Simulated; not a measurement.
Reactions of `O[SiH2]S[SiH2]F`.

Gas-phase electronic energies from the program, PBE0-D4/def2-TZVP geometries. CCSD(T)/CBS is the MP2 limit (def2-TZVPP, def2-QZVPP) plus CCSD(T) − MP2 in def2-TZVPP, frozen cores. This one scheme is used for every species, atoms too. DFT in def2-TZVPP. B3LYP here is the variant with VWN-RPA as its local correlation; programs differ in this. Open shells (•) are unrestricted, without spin–orbit coupling. Spin–orbit coupling would lower the free atoms: a little for F. Each species was taken in one conformer, which may not be the lowest.

| reaction | B3LYP-D4 (eV) | CCSD(T)/CBS(def2) (eV) |
| --- | --- | --- |
| `O[SiH2]S[SiH2]F` + H–F → `F[SiH2]S[SiH2]F` + H₂O | -0.37 | -0.37 |
| `O[SiH2]S[SiH2]F` + HCl → `O[SiH2]S[SiH2]Cl` + H–F | 0.41 | 0.36 |
| `O[SiH2]S[SiH2]F` → F• + `O[SiH2]S[SiH2]`• | 6.53 | 6.79 |
| `O[SiH2]S[SiH2]F` + `NC[SiH3]` → `F[SiH2]NC[SiH3]` + `O[SiH2]S` | 0.02 | 0.04 |
| `O[SiH2]S[SiH2]F` + H₂ → `F[SiH2]S[SiH3]` + H₂O | 0.87 | 0.84 |
| `O[SiH2]S[SiH2]F` → `O[SiH2]S` + `F[SiH]` | 2.78 | 2.87 |
| `O[SiH2]S[SiH2]F` + CH₃OH → `CO[SiH2]S[SiH2]F` + H₂O | -0.05 | -0.06 |
| `O[SiH2]S[SiH2]F` + HCl → `F[SiH2]S[SiH2]Cl` + H₂O | 0.06 | 0.01 |
| `O[SiH2]S[SiH2]F` → `O[SiH](F)[SiH2]S` | 0.66 | 0.71 |
| `O[SiH2]S[SiH2]F` + H₂ → `O[SiH2]S[SiH3]` + H–F | 1.27 | 1.23 |

Largest T1 diagnostic: 0.015, for `F[SiH]`.

Wall times of runs on species here: PBE0-D4/def2-TZVP vibrational analysis (12 runs), 0.15 s to 8.5 min each. They ran on 2 to 4 threads of various AMD EPYC and Arm Neoverse processors (where recorded), plus one NVIDIA H100 GPU for one of the runs. Some shared hosts and GPUs; development build.
